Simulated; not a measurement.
Born–Oppenheimer molecular dynamics of ClH₃O₃Si (8 atoms, charge 0, multiplicity 1). It starts from a relaxed structure.

Level of theory: RKS PBE0-D4/6-31G.

- ensemble: NVE (velocity Verlet)
- time step: 0.5 fs
- steps asked: 250
- starting velocities drawn for: 500 K
- seed: 616539

Frames 5 fs apart, positions in Å, forces in eV/Å.

Velocities at 50 fs (Å/ps):

```
Si -1.00 2.72 -1.40
Cl 1.33 -0.21 -1.68
O -0.94 -0.90 5.28
H -8.89 1.46 5.09
O -0.69 5.02 0.83
H 7.36 4.75 -4.71
O -0.17 -6.96 0.45
H 11.18 -29.32 -6.42
```

```xyz
8
Properties=species:S:1:pos:R:3:forces:R:3 time_fs=50 energy_less_start_eV=0.214 T=225
Si -0.097 -0.151 0.075 -0.40 0.96 0.79
Cl 0.085 0.131 2.267 0.12 -0.32 -0.84
O 1.375 -0.001 -0.729 0.75 -0.96 -0.09
H 2.004 -0.763 -0.859 -0.88 1.04 0.18
O -1.177 1.112 -0.270 0.15 -0.29 -0.14
H -1.940 1.070 -0.869 0.31 0.00 0.01
O -0.725 -1.653 -0.337 0.24 -0.16 -0.13
H -1.398 -2.158 0.118 -0.29 -0.28 0.22
8
Properties=species:S:1:pos:R:3:forces:R:3 time_fs=55 energy_less_start_eV=0.204 T=238
Si -0.105 -0.135 0.071 -1.10 -0.38 0.96
Cl 0.092 0.128 2.255 0.08 -0.27 -0.76
O 1.370 -0.006 -0.702 -0.55 0.79 0.06
H 1.954 -0.741 -0.836 0.70 -0.74 -0.21
O -1.177 1.135 -0.266 0.31 -0.39 -0.09
H -1.894 1.096 -0.912 0.06 0.05 -0.14
O -0.724 -1.688 -0.334 0.23 0.45 0.18
H -1.344 -2.300 0.098 0.28 0.49 0.00
8
Properties=species:S:1:pos:R:3:forces:R:3 time_fs=60 energy_less_start_eV=0.212 T=227
Si -0.122 -0.123 0.076 -0.88 -1.39 0.87
Cl 0.100 0.124 2.239 0.02 -0.21 -0.52
O 1.364 -0.007 -0.677 0.43 -0.23 -0.31
H 1.957 -0.765 -0.834 -0.29 0.37 0.04
O -1.174 1.152 -0.264 0.03 -0.33 -0.26
H -1.826 1.133 -0.979 0.05 0.12 -0.08
O -0.718 -1.713 -0.331 0.76 1.48 -0.07
H -1.265 -2.372 0.106 -0.12 0.19 0.33
8
Properties=species:S:1:pos:R:3:forces:R:3 time_fs=65 energy_less_start_eV=0.166 T=286
Si -0.146 -0.121 0.088 0.00 -1.36 0.39
Cl 0.107 0.119 2.219 -0.06 -0.16 -0.15
O 1.361 -0.007 -0.654 0.14 -0.15 -0.24
H 1.944 -0.767 -0.839 -0.35 0.34 0.08
O -1.171 1.164 -0.266 -0.31 -0.25 -0.53
H -1.737 1.199 -1.057 0.21 0.13 0.18
O -0.703 -1.719 -0.328 0.41 1.21 0.10
H -1.199 -2.378 0.174 -0.06 0.25 0.17
8
Properties=species:S:1:pos:R:3:forces:R:3 time_fs=70 energy_less_start_eV=0.135 T=327
Si -0.170 -0.130 0.103 0.86 -0.18 -0.30
Cl 0.115 0.113 2.199 -0.13 -0.12 0.31
O 1.356 -0.006 -0.634 -1.04 0.99 0.19
H 1.903 -0.752 -0.840 0.54 -0.81 -0.24
O -1.170 1.172 -0.274 -0.01 -0.41 -0.02
H -1.618 1.296 -1.119 -0.03 0.11 -0.18
O -0.681 -1.708 -0.323 -0.25 0.18 0.51
H -1.141 -2.324 0.277 0.06 0.23 -0.27
8
Properties=species:S:1:pos:R:3:forces:R:3 time_fs=75 energy_less_start_eV=0.199 T=244
Si -0.187 -0.141 0.116 1.20 1.22 -0.84
Cl 0.121 0.105 2.180 -0.18 -0.09 0.79
O 1.343 0.002 -0.614 0.50 -0.86 -0.50
H 1.885 -0.798 -0.861 -0.82 1.08 0.32
O -1.171 1.174 -0.285 -0.17 -0.35 -0.38
H -1.481 1.411 -1.180 0.23 -0.13 0.41
O -0.662 -1.692 -0.312 -0.40 -0.33 0.20
H -1.093 -2.248 0.345 -0.35 -0.54 0.00
8
Properties=species:S:1:pos:R:3:forces:R:3 time_fs=80 energy_less_start_eV=0.231 T=204
Si -0.194 -0.142 0.122 1.01 1.80 -0.85
Cl 0.126 0.097 2.167 -0.19 -0.04 1.15
O 1.329 0.008 -0.598 -0.87 1.32 0.13
H 1.802 -0.760 -0.863 0.92 -1.22 -0.54
O -1.174 1.170 -0.298 0.01 -0.51 0.15
H -1.308 1.510 -1.192 0.02 0.01 -0.10
O -0.650 -1.683 -0.295 -0.96 -1.34 0.67
H -1.094 -2.251 0.369 0.05 -0.03 -0.62
8
Properties=species:S:1:pos:R:3:forces:R:3 time_fs=85 energy_less_start_eV=0.185 T=262
Si -0.193 -0.129 0.121 0.26 0.42 -0.40
Cl 0.130 0.089 2.161 -0.17 0.02 1.34
O 1.312 0.020 -0.586 1.18 -0.89 -1.13
H 1.788 -0.790 -0.909 -0.49 1.05 0.34
O -1.177 1.160 -0.313 -0.14 0.04 -0.49
H -1.125 1.595 -1.184 -0.08 -0.12 0.33
O -0.650 -1.690 -0.272 -0.24 -0.20 -0.09
H -1.117 -2.302 0.300 -0.32 -0.32 0.10
8
Properties=species:S:1:pos:R:3:forces:R:3 time_fs=90 energy_less_start_eV=0.181 T=266
Si -0.189 -0.112 0.116 -0.26 -1.25 0.15
Cl 0.133 0.081 2.164 -0.13 0.07 1.26
O 1.306 0.028 -0.585 0.42 0.56 -0.64
H 1.760 -0.731 -0.947 0.46 -0.42 -0.29
O -1.183 1.150 -0.334 -0.17 0.31 -0.54
H -0.958 1.668 -1.125 -0.25 0.07 0.10
O -0.656 -1.704 -0.247 -0.15 0.18 0.03
H -1.179 -2.378 0.212 0.09 0.47 -0.07
8
Properties=species:S:1:pos:R:3:forces:R:3 time_fs=95 energy_less_start_eV=0.178 T=270
Si -0.187 -0.105 0.113 -0.27 -1.93 0.21
Cl 0.135 0.073 2.176 -0.11 0.11 0.99
O 1.310 0.041 -0.597 0.53 0.13 -0.74
H 1.784 -0.694 -1.009 0.03 0.06 0.03
O -1.190 1.144 -0.362 -0.08 0.30 -0.43
H -0.852 1.752 -1.040 -0.29 0.13 0.00
O -0.663 -1.712 -0.223 0.31 0.90 -0.24
H -1.252 -2.385 0.127 -0.13 0.31 0.18
8
Properties=species:S:1:pos:R:3:forces:R:3 time_fs=100 energy_less_start_eV=0.120 T=346
Si -0.188 -0.114 0.111 0.20 -0.99 -0.16
Cl 0.136 0.067 2.194 -0.12 0.11 0.61
O 1.320 0.055 -0.619 0.41 -0.38 -0.70
H 1.825 -0.653 -1.075 -0.50 0.54 0.46
O -1.198 1.143 -0.397 0.24 0.07 -0.25
H -0.813 1.857 -0.943 -0.29 -0.19 0.15
O -0.665 -1.708 -0.203 0.26 0.69 -0.30
H -1.347 -2.317 0.083 -0.21 0.15 0.18
8
Properties=species:S:1:pos:R:3:forces:R:3 time_fs=105 energy_less_start_eV=0.109 T=361
Si -0.186 -0.131 0.107 0.91 0.98 -0.43
Cl 0.136 0.060 2.217 -0.14 0.09 0.18
O 1.331 0.071 -0.647 -1.37 1.03 0.81
H 1.826 -0.588 -1.101 0.69 -1.04 -0.60
O -1.204 1.141 -0.435 0.25 -0.94 0.39
H -0.831 1.940 -0.831 0.05 0.10 -0.08
O -0.666 -1.697 -0.186 -0.81 -0.54 -0.15
H -1.467 -2.188 0.069 0.42 0.32 -0.11
```

Of the whole run (125 fs, mean temperature of the second half 293 K): The conserved energy stayed within 0.14 meV per atom of its start (net change 0.02 meV per atom), so the integration is sound. A run of 0.12 ps of so small a system gives no equilibrium averages. Limits of this set-up: no polarisation functions.

Run time: 12 min on 1 thread of Arm Neoverse V2, with other jobs on the host, peak memory 0.12 GiB.
